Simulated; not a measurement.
Ru III, 42 electrons, occupied as [Ar] 3d10 4p6 4d8 (not the ground configuration). Method: Dirac Kohn-Sham, exchange-only B88, spin-unpolarised, spherical densities, finite nucleus; open shells fill j = l - 1/2 first; Fermi nuclear charge, rms radius 4.4809 fm; computed with a radial shooting solver on a logarithmic mesh with Libxc functionals.

X-ray form factor f0, the Fourier transform of the density (f0(0) = 42):

| sin(theta)/lambda (1/angstrom) | f0 (electrons) |
|---|---|
| 0.05 | 41.417 |
| 0.1 | 39.797 |
| 0.15 | 37.470 |
| 0.2 | 34.815 |
| 0.25 | 32.151 |
| 0.3 | 29.677 |
| 0.4 | 25.607 |
| 0.5 | 22.639 |
| 0.6 | 20.418 |
| 0.8 | 16.976 |
| 1 | 13.992 |
| 1.25 | 10.822 |
| 1.5 | 8.523 |
| 2 | 6.122 |

The calculation behind this took 0.16 s of wall time on one thread (processor not recorded).
